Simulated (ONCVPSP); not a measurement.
**Logarithmic derivatives: thorium (Th), ONCV**

thorium, optimised norm-conserving Vanderbilt (ONCV), made with ONCVPSP 4.0.1 (PBE, scalar-relativistic). Core [Xe] 4f14 5d10, reference 6s2 6p6 6d2.5 7s1.5. Waves: 6s+7s: rc 2.60 bohr, ncon 5, nbas 9, qcut 5.3 1/bohr, 2 projectors; 6p: rc 3.05 bohr, ncon 3, nbas 7, qcut 3.6 1/bohr, 3 projectors, debl 1.4 Ha; 6d: rc 2.65 bohr, ncon 4, nbas 7, qcut 3.7 1/bohr, 2 projectors, debl 2 Ha; f scattering state at 0.42 Ha: rc 3.00 bohr, ncon 4, nbas 9, qcut 3.2 1/bohr, 2 projectors, debl 3.9 Ha. Local part: polynomial inside 2.55 bohr (lpopt 5, dvloc0 6 Ha). Core correction: Teter function fitted to the true core (icmod 2), fcfact 0.55.

In the f channel the program set the typed energies aside and used -0.121, 3.779 Ha.

The phase is arctan(r·R′/R) of the radial function R(r), unwrapped; energies in Ha, scanned from -3 to 5 Ha. A pole is an energy at which the radial function vanishes at the test radius. The pseudo phase is shifted by a multiple of π to meet the all-electron one at the reference energy, and phase errors are pseudo minus all-electron; the curves can meet again beyond the range given. Levels narrower than the energy grid can be missing from the lists of poles.

```csv
channel,radius (bohr),reference energy (Ha),"poles, all-electron","poles, pseudo",unbroken range about the reference energy with phases within 0.05 rad,phase error 1 Ha above the reference energy (rad)
s,2.64,-0.15,"-1.54, 2.41","-1.54, 2.47",below 4.1,+0.003
p,3.10,-0.84,"-0.72, 2.02","-0.72, 2.02",below 3.6,-0.000
d,2.69,-0.10,"0.81, 4.97","0.81, 4.90",the whole range,-0.000
f,3.05,-0.12,"-0.05, 1.96",0.01,-0.1 to -0.1,+2.304
```

Phases in the d channel:

| E (Ha) | all-electron | pseudo |
| --- | --- | --- |
| -2.98 | 1.381 | 1.378 |
| -2.54 | 1.357 | 1.356 |
| -2.10 | 1.325 | 1.324 |
| -1.66 | 1.275 | 1.274 |
| -1.22 | 1.183 | 1.182 |
| -0.78 | 0.947 | 0.946 |
| -0.34 | -0.109 | -0.110 |
| 0.10 | -1.229 | -1.229 |
| 0.54 | -1.490 | -1.490 |
| 0.98 | -1.613 | -1.613 |
| 1.42 | -1.720 | -1.720 |
| 1.86 | -1.893 | -1.893 |
| 2.30 | -2.533 | -2.535 |
| 2.74 | -4.102 | -4.108 |
| 3.18 | -4.460 | -4.464 |
| 3.62 | -4.575 | -4.579 |
| 4.06 | -4.636 | -4.640 |
| 4.50 | -4.677 | -4.681 |
| 4.94 | -4.710 | -4.715 |

The ONCVPSP run behind this needed 6.5 s of wall time on one thread (processor not recorded).
